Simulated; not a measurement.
Reactions of C2H10BNSi (`CB(N)C[SiH3]`).

Gas-phase electronic energies from the program, PBE0-D4/def2-TZVP geometries. CBS: MP2 limit from def2 TZ/QZ plus the TZ coupled-cluster correction, frozen cores. This one scheme is used for every species. DFT in def2-TZVPP. Elements past krypton have def2 core potentials. For I, Te outer-core shells are correlated without core-valence functions, which leaves a few kJ/mol of doubt a bond. Each species was taken in one conformer, which may not be the lowest.

```csv
reaction,CCSD(T)/CBS(def2) (kJ/mol)
`CB(N)C[SiH3]` + `FC1NCO1` → `FC1OCN1[SiH3]` + `CB(C)N`,-41
`CB(N)C[SiH3]` + `OB[SiH3]` → `[SiH3]BOC[SiH3]` + `CBN`,?
`CB(N)C[SiH3]` + CH₃SH → `CSB(C)N` + `C[SiH3]`,-56
`CB(N)C[SiH3]` + `CO[SiH2]S` → `CO[SiH2]S[SiH3]` + `CB(C)N`,?
`CB(N)C[SiH3]` + H₂Te → `CB(N)[TeH]` + `C[SiH3]`,-44
`CB(N)C[SiH3]` + H₂O → `CB(N)O` + `C[SiH3]`,-101
`CB(N)C[SiH3]` + `O[SiH2][SiH3]` → `[SiH3]O[SiH2][SiH3]` + `CB(C)N`,?
`CB(N)C[SiH3]` + `B[SiH2]C` → `CB(C)N` + `B[SiH2]C[SiH3]`,4
`CB(N)C[SiH3]` + `OC1=CC1` → `[SiH3]OC1=CC1` + `CB(C)N`,-76
`CB(N)C[SiH3]` + HI → `[SiH3]CI` + `CBN`,52
```

Task: Fill in the missing values. (An estimate is asked.)

Result: Computed: `CB(N)C[SiH3]` + `OB[SiH3]` → `[SiH3]BOC[SiH3]` + `CBN`: +120.5 kJ/mol; `CB(N)C[SiH3]` + `CO[SiH2]S` → `CO[SiH2]S[SiH3]` + `CB(C)N`: -62.3 kJ/mol; `CB(N)C[SiH3]` + `O[SiH2][SiH3]` → `[SiH3]O[SiH2][SiH3]` + `CB(C)N`: -98.2 kJ/mol.

Largest T1 diagnostic: 0.015, for `[SiH3]BOC[SiH3]`.

Wall-clock times of runs on species here (2 to 15 atoms): PBE0-D4/def2-TZVPP single point (24 runs), 0.2 to 7 s each on 2 to 4 threads; PBE0-D4/def2-TZVP vibrational analysis (18 runs), 0.8 s to 4.4 min each on 2 to 4 threads, plus one NVIDIA H100 GPU for one of the runs. They ran on various AMD EPYC, Arm Neoverse and Intel Xeon processors (where recorded). Some hosts and some GPUs were shared, and the program was a development build.
